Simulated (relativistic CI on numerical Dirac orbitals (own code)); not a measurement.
**Electric-dipole lines of Md LXII**

Method of calculation: Dirac-Coulomb-Breit CI, KLI orbitals optimised for each configuration, a model potential for QED, unscaled Slater integrals (own radial code, finite nucleus).

Configuration list (outside the closed core [Ar] 3d10): 4s2 4p6 4d4, 4s2 4p6 4d3 4f, 4s2 4p5 4d5, 4s2 4p5 4d4 4f, 4s 4p6 4d5, 4s 4p6 4d4 4f, 4s2 4p6 4d2 4f 5s, 4s2 4p6 4d3 5s, 4s2 4p6 4d3 5p, 4s2 4p6 4d3 5d, 4s2 4p5 4d4 5s, 4s2 4p6 4d3 5f, 4p6 4d5 4f, 4s2 4p6 4d2 5s 5p, 4s 4p6 4d3 4f 5s, 4s2 4p6 4d3 6s, 4s2 4p6 4d3 6p, 4s2 4p6 4d3 6f, 4s2 4p6 4d3 7p, 4p6 4d6, 4p5 4d7, 4p5 4d6 4f, 4s2 4p6 4d2 5s2, 4s2 4p6 4d 4f 5s2, 4s2 4p5 4d2 4f 5s2, 4s 4p6 4d2 4f 5s2. Double excitations out of closed p, d and f shells are left out; levels of such configurations are missing from the list, as are those of other unlisted configurations, and high levels can miss mixing partners. These lack a partner that the ground configuration has and come out too high: 4s2 4p5 4d4 5s.

| λ vac (Å) | Lower | Upper | A (s⁻¹) | E lower (eV) | E upper (eV) |
| --- | --- | --- | --- | --- | --- |
| 26.940 | 4s2 4p6 4d4 3F_4 [3] | 4s2 4p6 4d3 4f 3H°_4 [147] | 3.87e+12 | 95.411 | 555.629 |
| 27.002 | 4s2 4p6 4d4 5D_1 [2] | 4s2 4p6 4d3 4f 3D°_2 [132] | 3.01e+12 | 87.614 | 546.784 |
| 27.006 | 4s2 4p6 4d4 3P_0 [1] | 4s2 4p6 4d3 4f 3D°_1 [54] | 8.48e+12 | 0.000 | 459.102 |
| 27.061 | 4s2 4p6 4d4 5D_1 [2] | 4s2 4p6 4d3 4f 5F°_1 [128] | 8.15e+12 | 87.614 | 545.772 |
| 27.105 | 4s2 4p6 4d4 3F_3 [5] | 4s2 4p6 4d3 4f 3G°_3 [152] | 4.47e+12 | 99.780 | 557.195 |
| 27.108 | 4s2 4p6 4d4 5D_2 [4] | 4s2 4p6 4d3 4f 3F°_2 [146] | 3.69e+12 | 98.129 | 555.508 |
| 27.198 | 4s2 4p6 4d4 3F_3 [5] | 4s2 4p6 4d3 4f 3H°_4 [147] | 3.74e+12 | 99.780 | 555.629 |
| 27.211 | 4s2 4p6 4d4 5D_3 [9] | 4s2 4p6 4d3 4f 3F°_3 [273] | 3.81e+12 | 184.110 | 639.749 |
| 27.215 | 4s2 4p6 4d4 5D_2 [4] | 4s2 4p6 4d3 4f 3D°_1 [143] | 6.29e+12 | 98.129 | 553.702 |
| 27.228 | 4s2 4p6 4d4 3H_4 [8] | 4s2 4p6 4d3 4f 3G°_4 [268] | 3.31e+12 | 183.049 | 638.404 |
| 27.339 | 4s2 4p6 4d4 3F_4 [3] | 4s2 4p6 4d3 4f 3I°_5 [135] | 6.85e+12 | 95.411 | 548.914 |
| 27.412 | 4s2 4p6 4d4 3F_4 [3] | 4s2 4p6 4d3 4f 3F°_4 [133] | 3.99e+12 | 95.411 | 547.707 |
| 27.421 | 4s2 4p6 4d4 3H_5 [10] | 4s2 4p6 4d3 4f 3I°_6 [270] | 3.96e+12 | 186.348 | 638.496 |
| 27.446 | 4s2 4p6 4d4 3H_4 [8] | 4s2 4p6 4d3 4f 3G°_5 [259] | 2.38e+12 | 183.049 | 634.791 |
| 27.546 | 4s2 4p6 4d4 1I_6 [11] | 4s2 4p6 4d3 4f 3I°_6 [270] | 3.09e+12 | 188.404 | 638.496 |
| 27.550 | 4s2 4p6 4d4 3F_3 [13] | 4s2 4p6 4d3 4f 3H°_4 [277] | 3.43e+12 | 191.476 | 641.502 |
| 27.568 | 4s2 4p6 4d4 3G_4 [14] | 4s2 4p6 4d3 4f 3H°_5 [278] | 3.92e+12 | 192.494 | 642.235 |
| 27.661 | 4s2 4p6 4d4 5D_2 [4] | 4s2 4p6 4d3 4f 3D°_3 [130] | 3.20e+12 | 98.129 | 546.358 |
| 27.753 | 4s2 4p6 4d4 1I_6 [11] | 4s2 4p6 4d3 4f 3I°_7 [260] | 4.16e+12 | 188.404 | 635.142 |
| 28.003 | 4s2 4p6 4d4 3F_4 [17] | 4s2 4p6 4d3 4f 3F°_4 [290] | 4.41e+12 | 205.012 | 647.762 |

Terms are leading LS components. Brackets give the number of a level in order of energy, since labels repeat. The list gives strong lines, with weight on those to low levels, without lines whose two gauges differ by over a factor of 2.5, among the lowest 400 of 8893 levels, so that lines to higher ones, which can be the strongest, are missing. Levels whose partners in the same complex of configurations lie outside the list can be far off, and so can their lines. Rates are taken at the computed energies, electric ones in the length gauge.

At this charge energies of transitions that change n are usually good to better than 1 %, and those within a shell (Δn = 0) to a few per cent.

LS names give the leading component of a level, which can be under half, so a name can repeat, a term be missing and a line seem to break the LS rules.

The calculation behind this took 19 s of wall time on one thread of Arm Neoverse N1. The host was shared with other jobs, which can slow a run.
